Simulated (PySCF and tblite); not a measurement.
The numbers below are computed, except where a source is named.
Stationary points of C2H4F2Se2 at GFN2-xTB, in Å:

Structure A

```
 1 C    -2.376    0.251   -0.092
 2 Se   -0.608    0.382   -0.925
 3 Se    0.556   -0.390    0.960
 4 C     2.353   -0.275    0.166
 5 F     2.433   -1.045   -0.928
 6 F     2.620    0.982   -0.214
 7 H    -3.096    0.580   -0.836
 8 H    -2.416    0.899    0.781
 9 H    -2.571   -0.781    0.188
10 H     3.104   -0.603    0.900
```

Structure B

```
 1 C    -1.990    0.080    0.031
 2 Se   -0.700    1.570   -0.013
 3 Se    0.825    0.824    1.514
 4 C     1.990   -0.311    0.350
 5 F     1.260   -1.307   -0.181
 6 F     2.476    0.408   -0.668
 7 H    -2.832    0.373   -0.589
 8 H    -2.314   -0.083    1.054
 9 H    -1.523   -0.814   -0.373
10 H     2.817   -0.736    0.933
```

Level: PBE0/pcSseg-1 + D3(BJ) on GFN2-xTB stationary points, with GFN2-xTB thermal terms.

Problem. Which structure is a saddle point, and along which motion?

Solution. A: one imaginary mode (35i cm⁻¹ at GFN2-xTB, mostly on C1, Se2, H8), along the rotation about the Se2–Se3 bond (torsion C1–Se2–Se3–C4 from 86° to 274°, rising).

Problem. Give their symmetry and energies above the lowest.

Solution. A Cs, 7.6 kcal/mol; B C1, 0.0 kcal/mol.

Spin–orbit effects of heavy atoms on shieldings are missing.

Cost: the run behind this (10 atoms in its input) took 77 s of wall time on one thread of Arm Neoverse N1, with a peak memory of 0.85 GiB. The host was shared with other jobs.
